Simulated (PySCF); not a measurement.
Tb(NC)3 at several levels of theory

Computed with PySCF 2.14.0 (density fitting, no spin-orbit coupling) at the geometry relaxed with PBE0:

```xyz
7
Tb(NC)3 (singlet in the valence; each metal's 4f electrons, 8 of them, lie in its core potential, out of spins and levels)
Tb    0.0000    0.0000    0.0000
N     2.2102    0.0000    0.0000
C     3.3972    0.0000    0.0000
N    -1.1051    1.9141    0.0000
C    -1.6986    2.9421    0.0000
N    -1.1051   -1.9141    0.0000
C    -1.6986   -2.9421    0.0000
```

```tsv
level	basis	state	HOMO (eV)	gap (eV)	charge on Tb1 (e)	population of f-type functions on Tb1 (polarisation alone where 4f lies in the core)	dipole about the centre of mass (D)	largest force component (eV/Å)
PBE0	Tb lcecp-1-SVP with ECP54, N def2-SVP, C def2-SVP	singlet	-8.76	5.25	1.39	0.06	0.00	0.00
CAM-B3LYP	the same	singlet	-10.27	7.56	1.33	0.06	0.00	0.56
PBE0	Tb lcecp-1-TZVP with ECP54, N def2-TZVP, C def2-TZVP	singlet	-8.90	5.39	1.81	0.06	0.00	0.93
```

In the lcecp rows the 4f levels are missing from HOMO and gap, and the state counts the valence alone.

Charges are Mulliken's, which hang on the basis. The relaxation used the grid (50, 194), these runs (75, 302) or, all-electron (x2c bases, spin-free X2C Hamiltonian), (99, 590).

**Question.** What does r2SCAN with Tb lcecp-1-SVP with ECP54, N def2-SVP, C def2-SVP give here?

**Answer.** state singlet, HOMO (eV) -7.56, gap (eV) 3.72, charge on Tb1 (e) 1.38, population of f-type functions on Tb1 (polarisation alone where 4f lies in the core) 0.05, dipole about the centre of mass (D) 0.00, largest force component (eV/Å) 0.45. Time: 9.6 s on 2 threads of Arm Neoverse V1, with other jobs on the host, from an already converged density.

In the first row's basis the gap widens with exact exchange: 3.7 eV for r2SCAN (none); 5.2 eV for PBE0 (a fixed share); 7.6 eV for CAM-B3LYP (rising or full at long range).

A frequency check found unstable modes (1, the lowest at -9 cm⁻¹), so the relaxed geometry is a saddle point, or these are noise. An lcecp potential fixes the number of 4f electrons, so in runs with it no electron can move into or out of that shell.
